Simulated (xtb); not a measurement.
xtb input:

```bash
xtb mol.xyz --gfn 2 --sp --chrg 1 --uhf 1
```
mol.xyz:
```
4

Ga    -0.17235545    -0.10141226     0.00281224
F     -1.61889575    -0.95254242     0.02641472
F      0.63186035     1.44430545    -0.48414334
F      1.58070417    -0.14245412     0.44804202
```

Which total energy does the run end on?

-14.83927 Eh (GFN2-xTB).
